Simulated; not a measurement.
Species: the thorium ion Th52+. Configuration: [Kr] 4d2. Method: Dirac Kohn-Sham, relativistic LDA (MacDonald-Vosko exchange, VWN5 correlation), spin-unpolarised, spherical densities, finite nucleus; open shells fill j = l - 1/2 first; Fermi nuclear charge, rms radius 5.7848 fm; computed with a radial shooting solver on a logarithmic mesh with Libxc functionals.

Spin-orbit splittings of the eigenvalues, e(l+1/2) - e(l-1/2), with zeta = 2 splitting/(2l+1) and mean radii in bohr:

shell  occ.  splitting (eV)  zeta (eV)  <r> j=l-1/2  <r> j=l+1/2
2p        6            3383       2256      0.04766      0.05752
3p        6           799.6      533.1       0.1417       0.1586
3d       10           166.9      66.75       0.1366       0.1416
4p        6           264.4      176.2       0.2987       0.3237
4d        2           55.15      22.06       0.3099       0.3167

The run behind this took 0.09 s (wall time) on one thread (processor not recorded).
